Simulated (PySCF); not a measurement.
# Finite-field polarisability of Si²⁺ (silicon, charge +2)

[Ne] 3s2, closed-shell 1S. Calculation: PySCF 2.14, in aug-cc-pwCVQZ; no relativity, point nucleus. Frozen: [Ne]. Energy changes in a uniform field (μhartree):

```tsv
axis	F (au)	HF	MP2	CCSD	CCSD(T)
x	0.004	-100.764	-98.160	-96.751	-96.751
x	0.008	-403.072	-392.658	-387.024	-387.024
```

Derive α along x at CCSD(T) from the two fields.

With ΔE = −αF²/2 − γF⁴/24, α = −(16 ΔE(F) − ΔE(2F))/(6F²) = 12.09 bohr³.

And the mean polarisability at each level?

HF 12.60, MP2 12.27, CCSD 12.09, CCSD(T) 12.09 bohr³.

The PySCF run behind this took 39 s (wall time) on 2 threads of Arm Neoverse V2. The host was shared with other jobs. Work shared with other runs, such as the integrals, isn't counted.
